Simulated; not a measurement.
Coupled-cluster diagnostics for Si6C3.

Geometry of the singlet (B3LYP-D4/def2-SVP):

Cartesian coordinates in Å:
```
Si -0.6413 0.3407 -2.9839
Si 1.1530 2.4322 0.5626
Si -0.2235 0.7906 2.2357
Si 0.4597 -1.4881 2.8588
Si 0.9103 1.1710 -1.3024
Si -0.0914 -1.1963 0.6952
C 0.4811 0.6004 0.4391
C -0.9897 -0.9506 -1.7577
C -1.0582 -1.6998 -0.7472
```

Correlated methods freeze 33 core orbitals. Another isomer (singlet) lies 0.63 eV lower at PBE0-D4/def2-TZVP; other spin states weren't run for this one.

Task: Estimate the CCSD(T) correlation energy, the shares of MP2 and (T), T1 and the reference's ⟨S²⟩ for: charge 0, singlet, own geometry in def2-SVP; and the rough time on 4 threads of Arm Neoverse V1 on a shared host.

Result: 
```json
{"state": "charge 0, singlet, own geometry", "basis": "def2-SVP", "correlation (eV)": "-27.815", "MP2 share (%)": "90.0", "(T) share (%)": "7.3", "T1": "0.032", "⟨S²⟩ (pure)": "0.00 (0.00)", "wall time": "28 s", "remarks": "large T1 (0.032), restricted SCF unstable"}
```
Customary marks for T1 are 0.02 (closed shells), 0.045 (open shells) and about 0.05 (3d metals). T1 exceeds 0.02 in 1 of 1 rows and 0.045 in 0; the higher it lies, the less the single-reference result can be trusted.
